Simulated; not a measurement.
Reaction (substitution at a C–C bond): `C=COC(C)=O` + `[NH2][In]([OH])[SH]` → `C[O][In]([NH2])[SH]` + `C=COC=O`

Computed with an electronic-structure code on PBE0-D4/def2-TZVP structures; ΔE is electronic, products minus reactants. CCSD(T)/CBS adds triple-zeta CCSD(T) − MP2 to the extrapolated MP2 energy (def2 sets, frozen cores). DFT in def2-TZVPP. B3LYP here is the variant with VWN-RPA as its local correlation; programs differ in this. HSE06 is defined as in plane-wave codes. Elements past krypton have def2 core potentials. For In outer-core shells are correlated without core-valence functions, which leaves a few kJ/mol of doubt a bond. Each species was taken in one conformer, which may not be the lowest.

```
         level  ΔE (kcal/mol)  difference from CCSD(T)/CBS
      B3LYP-D4           23.1                         -1.6
    r2SCANh-D4           25.3                          0.6
      BHLYP-D4           23.8                         -0.9
          PBE0           25.2                          0.5
       r2SCAN0           25.8                          1.1
         HSE06           25.1                          0.4
   HF/def2-SVP           21.3                         -3.4
  MP2/def2-SVP           22.3                         -2.4
 MP2/CBS(def2)           25.7                          1.0
CCSD/CBS(def2)           24.9                          0.2
   CCSD(T)/CBS           24.7                            0
```

Largest T1 diagnostic among the species: 0.015.

Leaving LDA and LC-ωPBE aside and taking each functional with its dispersion term where it has one, the values, not all of them listed here, spread over 3.6 kcal/mol, from BLYP-D4 to r2SCAN0-D4. LDA lies +1.1 kcal/mol from PBE without D4. From PBE to PBE0 (25 % exact exchange), in def2-TZVPP and without D4, ΔE moves by +1.0 kcal/mol. At CCSD(T), def2-SVP lies −3.6 kcal/mol from the extrapolated value and def2-TZVPP −0.6 kcal/mol.

CCSD(T)/CBS has its own doubt, a few kJ/mol and more with outer-core shells, so smaller differences from it don't rank the levels.

Wall times of runs on species here (8 to 12 atoms): BLYP-D4/def2-TZVPP single point (4 runs), 1.6 to 6 s each; BHLYP-D4/def2-TZVPP single point (4 runs), 2.3 to 8.5 s each; B3LYP-D4/def2-TZVPP single point (4 runs), 2.8 to 13 s each; r2SCAN0-D4/def2-TZVPP single point (4 runs), 3.4 to 12 s each; PBE0-D4/def2-TZVP relaxation (4 runs), 25 s to 4 min each; CCSD(T)/def2-TZVPP single point (4 runs), 72 s to 6.9 min each. They ran on 2 to 4 threads of AMD EPYC 7B13 or Arm Neoverse V1 (where recorded). Some hosts were shared, and the program was a development build.
